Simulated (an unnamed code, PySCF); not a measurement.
C$_{6}$H$_{13}$ (SMILES [CH2]CCCCC), doublet, at a GFN2-xTB geometry. Base run: B3LYP5/6-31G* (PySCF).

PySCF was given this input:
```python
from pyscf import gto, scf, dft

mol = gto.M(
    atom='''
C    -2.98430396   -0.66041146   -0.04973240
C    -1.58600614   -0.51915247    0.38081968
C    -0.85691671    0.60359329   -0.40073596
C     0.57074552    0.84124676    0.08712427
C     1.52002337   -0.31817981   -0.20726247
C     2.95401446    0.02034191    0.18271071
H    -3.22259204   -1.20158113   -0.94514443
H    -3.76064498   -0.08153014    0.41167488
H    -1.53785710   -0.27248627    1.44434508
H    -1.04629639   -1.45351122    0.20928618
H    -0.84553535    0.34537543   -1.46144559
H    -1.43041506    1.52616864   -0.28778204
H     0.55920612    1.03502542    1.16245642
H     0.95525016    1.73927111   -0.40434564
H     1.48038554   -0.55392746   -1.27334677
H     1.20274833   -1.20545720    0.34319572
H     3.61586505   -0.81709521   -0.02581457
H     3.01601134    0.25037650    1.24428674
H     3.30853527    0.88474228   -0.37490878
''',
    basis='6-31g*',
    spin=1,
    verbose=4,
)

mf = dft.UKS(mol)
mf.xc = 'b3lyp5'
mf.kernel()
```

The same geometry, method and basis name were run in the unnamed code and PySCF, at each program's defaults and at the settings that a row names. The base is PySCF at its defaults. Differences at the defaults can come from grids, fitting, cores and function types together.

| code and settings | ΔE vs base (mEh) | basis functions | E (Eh) | SCF cycles | dipole (D) |
|---|---|---|---|---|---|
| PySCF, defaults (exact integrals, its default grid, spherical functions) | 0.000 | 110 | -236.22666 | 11 | 0.31 |
| unnamed code, defaults (factorised integrals, its default grid, Cartesian functions) | -4.209 | 116 | -236.23086 | - | - |
| PySCF, density fitting with def2-universal-jkfit | -0.116 | 110 | -236.22677 | 11 | 0.31 |
| PySCF, fine grid | 0.001 | 110 | -236.22665 | 11 | 0.31 |
| unnamed code, high accuracy, Cartesian functions as the basis file defines them | -4.204 | 116 | -236.23086 | - | - |

Open shells are given as the SCF converged; they aren't shown to be the lowest states, and a large step between rows can be another state.
